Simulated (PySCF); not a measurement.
States of one metal complex from SC-NEVPT2 in the d shell, PySCF, above the ground state:

```json
{"2S+1": "2", "degeneracy": "1", "energy / cm⁻¹": "0", "f (electric dipole)": "–"}
{"2S+1": "2", "degeneracy": "1", "energy / cm⁻¹": "11483", "f (electric dipole)": "0"}
{"2S+1": "2", "degeneracy": "2", "energy / cm⁻¹": "15639", "f (electric dipole)": "6.8e-08"}
{"2S+1": "2", "degeneracy": "1", "energy / cm⁻¹": "17232", "f (electric dipole)": "7.4e-06"}
```

Problem. Which of these complexes, all computed at model or optimised geometries, gave the data?
A. [TiF4]- (d1, tetrahedral)
B. [Cu(NCH)5]2+ (d9, square pyramidal)
C. [CuF4]2- (d9, nearly square planar)
D. Cu(OH)2 (d9, linear)

Solution. C. [CuF4]2- (d9, nearly square planar) has 2B2, then 2B1 at 11483, 2E at 15639 cm⁻¹ (NEVPT2). The others: Cu(OH)2 (d9, linear) has 2Ag, then 2Bg at 532, 2Ag at 5068 cm⁻¹ (NEVPT2); [TiF4]- (d1, tetrahedral) has 2E, then 2T2 at 8372 cm⁻¹ (NEVPT2); [Cu(NCH)5]2+ (d9, square pyramidal) has 2B1, then 2A1 at 6084, 2B2 at 9440 cm⁻¹ (NEVPT2).

On [CuF4]2-: No frequencies were computed for the optimised geometry. NEVPT2 lifts 2B1 from 8356 to 11483 cm⁻¹; on the d shell alone such lifts tend to overshoot.

Cost: 4 timed runs behind this (inputs of 5 to 16 atoms) took 1.6 to 25 s of wall time each, on one thread of Arm Neoverse V1 or Arm Neoverse V2. The hosts were shared, so the times are rough.
